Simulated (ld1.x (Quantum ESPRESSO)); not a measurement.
# PBE ultrasoft dataset for iron, scalar-relativistic all-electron reference.

ld1.x (Quantum ESPRESSO) 7.5 input, shortened:

```
&input
   title='Fe', zed=26., rel=1, dft='PBE', iswitch=3,
   config='[Ar] 3d6 4s1 4p1'
 /
 &inputp
   pseudotype=3, tm=.true., lloc=-1, rcloc=2.65,
   nlcc=.false.,
   which_augfun='PSQ', rmatch_augfun_nc=.true.
 /
6
4S  1  0   1.00   0.00  1.65  2.10  0.0
4S  1  0   0.00   4.40  1.65  2.10  0.0
4P  2  1   1.00   0.00  3.00  3.25  0.0
4P  2  1   0.00   4.65  3.00  3.25  0.0
3D  3  2   6.00   0.00  1.60  1.80  0.0
3D  3  2   0.00   1.20  1.60  1.80  0.0
 &test
   configts(1)='3d6 4s1 4p1'
 /
```

(1) Estimate the cutoffs (Ry, on a coarse ladder) from which the occupation-weighted sum of valence levels, in a spherical-Bessel basis at the reference potential, stays within 10 and 1 mRy of its value at 400 Ry.

(2) What does a ghost test show?

(3) Is the overlap operator S = 1 + Σ q|β⟩⟨β| positive definite (Bessel basis up to 400 Ry)?

(4) Which valence shell sets the plane-wave cutoff?

Answers

(1) 35 Ry and 50 Ry.

(2) No extra level below or beside the all-electron valence levels (s, p, d, f tested).

(3) Yes: its lowest eigenvalue is 0.16 (d channel).

(4) 3d: its level needs 35 Ry to come within 1 mRy, against 8 Ry for 4s.

Its largest configuration-test error is +74 meV (3d6 4s0 4p0). 1 of 7 tests not solved or not reliable. Not counted: 3d5 4s0 4p0 (solver errors, printed error -295 eV).

Time and hardware: the calculation behind this needed 2 s of wall time on one thread (processor not recorded).
